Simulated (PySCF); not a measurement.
C₆H₄BrNO₂.
Cartesian coordinates in Å at the PBE0-D3(BJ)/def2-SVP level; atoms count from 1:
```
atom  x, y, z in Å
O1     3.5324    1.5218   -0.1398
N2     2.8905    0.5118    0.0366
O3     3.3533   -0.5960    0.1845
C4     1.4243    0.6443    0.0749
C5     0.8584    1.9036   -0.0868
C6    -0.5288    2.0115   -0.0507
C7    -1.3230    0.8822    0.1430
C8    -0.7208   -0.3676    0.3027
Br9   -1.7939   -1.8921    0.5641
C10    0.6641   -0.5030    0.2708
H11    1.5085    2.7651   -0.2369
H12   -1.0020    2.9876   -0.1753
H13   -2.4106    0.9666    0.1705
H14    1.1602   -1.4653    0.3924
```

All values: B3LYP/def2-SVPD (PySCF, non-relativistic), on one gas-phase PBE0-D3(BJ)/def2-SVP geometry that isn't relaxed in the solvent. The solvent is an IEF-PCM continuum (cavity from Bondi-type radii × 1.2), and excitations are vertical TDDFT with non-equilibrium linear response and a frozen core. Only the electrostatic response of the medium enters. Spin–orbit coupling is left out although an atom past zinc is present.

Gas-phase singlets (H = HOMO, L = LUMO):

```csv
state,E (eV),λ (nm),f,leading configurations
S1,3.865,321,0.020,H→L 96%
S2,3.917,317,0.000,"H-3→L 85%, H-2→L 12%"
S3,4.382,283,0.000,"H-4→L 81%, H-2→L 14%"
S4,4.755,261,0.125,H-1→L 90%
S5,4.857,255,0.000,"H-2→L 74%, H-4→L 16%, H-3→L 9%"
```

Q: How does the list change in benzene (ε = 2.271)?

A: 
```csv
state,E (eV),λ (nm),f,leading configurations,change by rank (eV)
S1,3.735,332,0.030,H→L 97%,-0.130
S2,3.981,311,0.000,H-3→L 93%,+0.064
S3,4.429,280,0.000,"H-4→L 78%, H-2→L 18%",+0.047
S4,4.559,272,0.201,H-1→L 95%,-0.196
S5,4.795,259,0.000,"H-2→L 77%, H-4→L 19%",-0.062
```

Q: How does the list change in chloroform (ε = 4.711)?

A: 
```csv
state,E (eV),λ (nm),f,leading configurations,change by rank (eV)
S1,3.672,338,0.028,H→L 97%,-0.193
S2,4.018,309,0.000,H-3→L 94%,+0.101
S3,4.456,278,0.000,"H-4→L 74%, H-2→L 23%",+0.074
S4,4.486,276,0.203,H-1→L 95%,-0.269
S5,4.763,260,0.000,"H-2→L 73%, H-4→L 24%",-0.094
```

Q: The ground-state energy changes by -0.188 eV from gas to chloroform. By how much does the total energy of gas-phase S1 change?

A: E(S1) = E(S0) + excitation energy, so it changes by -0.188 − 0.193 = -0.381 eV: it is lowered more than the ground state, which is what a red shift means. This is the vertical state, with the slow part of the continuum still set for S0.

Q: How do the frontier levels move from gas to chloroform?

A: 
```
orbital  gas (eV)  solvent (eV)  change (eV)                   Löwdin shares, gas               Löwdin shares, solvent
 LUMO+2     -0.80         -0.62        +0.18            Br9 49 %, C8 20 %, C7 6 %   C7 18 %, C4 15 %, N2 13 %, C6 12 %
 LUMO+1     -1.57         -1.30        +0.27  C8 20 %, C6 18 %, C5 18 %, C10 18 %  C8 20 %, C5 18 %, C6 18 %, C10 18 %
   LUMO     -3.08         -3.05        +0.03    N2 24 %, O1 20 %, O3 20 %, C7 9 %    N2 26 %, O1 21 %, O3 21 %, C7 8 %
   HOMO     -7.56         -7.36        +0.20  Br9 40 %, C8 17 %, C5 14 %, C10 9 %  Br9 38 %, C8 17 %, C5 14 %, C10 9 %
 HOMO-1     -8.36         -8.11        +0.25  C6 21 %, C7 21 %, C4 18 %, C10 16 %  C6 22 %, C7 21 %, C4 18 %, C10 16 %
 HOMO-2     -8.54         -8.40        +0.14             Br9 74 %, O1 8 %, C8 8 %                     Br9 82 %, C8 8 %
 HOMO-3     -8.70         -8.80        -0.10    O3 45 %, O1 36 %, Br9 7 %, N2 5 %             O3 46 %, O1 42 %, N2 5 %
```

The HOMO–LUMO gap goes from 4.48 to 4.31 eV. Rows go by rank; for LUMO+2 the atom shares or the degeneracy differ between the runs, so the row needn't follow one orbital.

Timing: 3 timed runs behind this (TDDFT B3LYP/def2-SVPD; inputs of 14 atoms) took 59 to 77 s of wall time each, on one thread of Arm Neoverse V1. The hosts were shared with other jobs, which can slow a run.
